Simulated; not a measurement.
Two structures of C3H10Si, singlet, reached by relaxing down either side of one saddle point (PBE0-D4/def2-TZVP). Energies are electronic, without zero-point energy. Computed with an electronic-structure code (basis: def2-TZVPP and def2-QZVPP); correlated methods freeze the cores. Extrapolation: Hartree–Fock as exp(−7.88 √X), correlation as X^−2.97. First:

Si1  (-0.052, 1.095, 0.414)
C2  (1.016, -0.445, 0.544)
C3  (1.065, -1.273, -0.737)
H4  (0.505, 1.987, -0.645)
H5  (-0.005, 1.842, 1.704)
C6  (-1.829, 0.676, -0.002)
H7  (0.642, -1.052, 1.377)
H8  (2.026, -0.131, 0.833)
H9  (1.713, -2.147, -0.628)
H10  (1.445, -0.685, -1.577)
H11  (0.074, -1.637, -1.017)
H12  (-2.264, 0.023, 0.759)
H13  (-2.439, 1.580, -0.058)
H14  (-1.898, 0.166, -0.966)
(Å)

Second:

```
atom    x (Å)    y (Å)    z (Å)
 Si1  -0.5573   1.9994   0.2672
  C2   1.3077  -0.2518   0.3123
  C3   1.0970  -1.2554  -0.8011
  H4   1.0995   0.7807  -0.0616
  H5  -0.4298   1.7934   1.7753
  C6  -1.9250   0.7043   0.0126
  H7   0.6851  -0.4548   1.1832
  H8   2.3469  -0.2025   0.6449
  H9   1.3627  -2.2618  -0.4693
 H10   1.7110  -1.0195  -1.6725
 H11   0.0541  -1.2798  -1.1236
 H12  -1.8169  -0.2181   0.5871
 H13  -2.8363   1.1981   0.3843
 H14  -2.0985   0.4678  -1.0388
```

Q: Which bonds change from the first to the second?

A: C₃H₁₀Si (CC[SiH2]C) → CH₄Si ([CH3][SiH]) + C₂H₆ (CC); bonds formed: C2–H4; bonds broken: Si1–C2, Si1–H4.

Q: Give the saddle point's structure and its height above each. (To be estimated.)

A: By the calculation: 304.7 kJ/mol above the first and 88.6 kJ/mol above the second (CCSD(T) at an estimated basis limit (MP2 extrapolated from triple and quadruple zeta, plus CCSD(T) − MP2 in triple zeta)).
Si1  (-0.246, 1.607, 0.291)
C2  (1.045, -0.259, 0.428)
C3  (1.008, -1.171, -0.774)
H4  (1.009, 1.064, -0.347)
H5  (-0.010, 1.795, 1.752)
C6  (-1.826, 0.612, 0.018)
H7  (0.461, -0.641, 1.265)
H8  (2.054, -0.039, 0.778)
H9  (1.497, -2.126, -0.555)
H10  (1.518, -0.732, -1.636)
H11  (-0.018, -1.393, -1.075)
H12  (-1.919, -0.248, 0.688)
H13  (-2.687, 1.266, 0.184)
H14  (-1.886, 0.266, -1.016)
(Å)

T1 diagnostic: at most 0.014. The restricted Hartree–Fock reference is unstable towards an unrestricted one at one or more of these structures.

Losses and insertions of silylenes and their heavier kin drive the gas-phase chemistry of silicon and germanium vapour deposition.

Labels in which every atom is bracketed show which atoms are joined, not bond orders.

For scale, one of the runs: CCSD(T)/def2-TZVPP, 275 basis functions, launched by `dft run in.yaml --threads 4 --pin off --events-out ev --progress --plain --max-ram 9574MiB`. The run took 2.2 min on 4 CPU threads of an Arm Neoverse V2 (shared host), with 7.4 GiB of host memory at its peak.
